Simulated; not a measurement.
CH5FOSi2 can be A, `OC1(F)[SiH2][SiH2]1`, or B, `O=C[SiH2][SiH2]F`.

Computed with an electronic-structure code on PBE0-D4/def2-TZVP structures; ΔE is electronic, products minus reactants. CBS: MP2 limit from def2 TZ/QZ plus the TZ coupled-cluster correction, frozen cores. DFT in def2-TZVPP. B3LYP here is the variant with VWN-RPA as its local correlation; programs differ in this. Each species was taken in one conformer, which may not be the lowest.

A:

```xyz
10

O    -0.8234   -1.6005   -0.4032
C    -0.1871   -0.4052   -0.6335
F    -0.0880   -0.1310   -1.9865
Si    1.3825   -0.1018    0.4332
Si   -0.5557    1.0974    0.5309
H    -1.7719   -1.4865   -0.5355
H     2.5302    0.4891   -0.2933
H     1.7434   -1.1477    1.4181
H    -1.5916    0.8469    1.5636
H    -0.6385    2.4393   -0.0939
```

B:

```xyz
10

O     1.851    0.115   -1.211
C     0.761    0.402   -1.642
Si   -0.792    0.271   -0.504
Si    0.076   -0.491    1.539
F    -1.125   -0.651    2.595
H     0.664    0.742   -2.699
H    -1.764   -0.667   -1.131
H    -1.433    1.613   -0.420
H     1.044    0.484    2.097
H     0.717   -1.819    1.376
```

**Question.** Which isomer does CCSD(T)/CBS put lower? Give the gap. (Estimate.)

**Answer.** The calculation gave: B, by 64.4 kcal/mol.

**Question.** Give E(B) − E(A) in kcal/mol with MP2/def2-TZVPP, HF/def2-TZVPP, CCSD(T)/def2-TZVPP, CCSD/def2-TZVPP, B3LYP, PBE-D4, B2PLYP. (An estimate is asked.)

**Answer.** The calculation gave: MP2/def2-TZVPP -65.8, HF/def2-TZVPP -76.2, CCSD(T)/def2-TZVPP -65.1, CCSD/def2-TZVPP -66.6, B3LYP -64.9, PBE-D4 -55.5, B2PLYP -66.0. None reverses the order clearly.

Largest T1 diagnostic: 0.015.

In def2-TZVPP, CCSD(T) changes the Hartree–Fock value by +11.2 kcal/mol (the triples alone add +1.5 kcal/mol) and MP2 changes it by +10.5 kcal/mol. From PBE to PBE0 (25 % exact exchange), in def2-TZVPP and without D4, E(B) − E(A) moves by −1.7 kcal/mol.

Wall times of runs on species here (10 atoms): PBE0-D4/def2-TZVPP single point (2 runs), 2.8 to 12 s each; PBE-D4/def2-TZVPP single point (2 runs), 2.4 to 16 s each; PBE0-D4/def2-TZVP relaxation (2 runs), 33 s to 3 min each; CCSD(T)/def2-TZVPP single point (2 runs), 2.3 to 3.2 min each; PBE0-D4/def2-TZVP vibrational analysis, 4.6 min. They ran on 4 threads of Arm Neoverse V1 (where recorded). Some hosts were shared, and the program was a development build.
